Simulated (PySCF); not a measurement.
All values below come from PBE-D3(BJ)/def2-TZVP // PBE-D3(BJ)/def2-SVP in PySCF. Gas-phase values, no solvent. Excitations are Tamm–Dancoff values on a coarser integration grid. The basis has no diffuse functions, so Rydberg states are missing or too high.

Reference species (SMILES): `[Ge]1([CH]=C[C]2[Ge]([CH]=C[C]1=2)([CH3])[CH3])([CH3])[CH3]` (neutral, multiplicity 1).

```yaml
HOMO: -4.85 eV
LUMO: -2.56 eV
HOMO–LUMO gap: 2.29 eV
T1 excitation (TDA): 1.80 eV
```

After one change: the HOMO falls by 0.41 eV; the LUMO increases by 0.69 eV; the HOMO–LUMO gap rises by 1.10 eV; the T1 excitation (TDA) rises by 1.16 eV.

Which change was made? The new species is one of these.
A. `C1=CC2=C(C=CC2)C1`
B. `c1cc2[se]ccc2[se]1`
C. `CB1C=CC2=C1C=CB2C`
D. `[CH]1=C[C]2=[C](C=[CH][SnH2]2)[SnH2]1`

B, `c1cc2[se]ccc2[se]1`
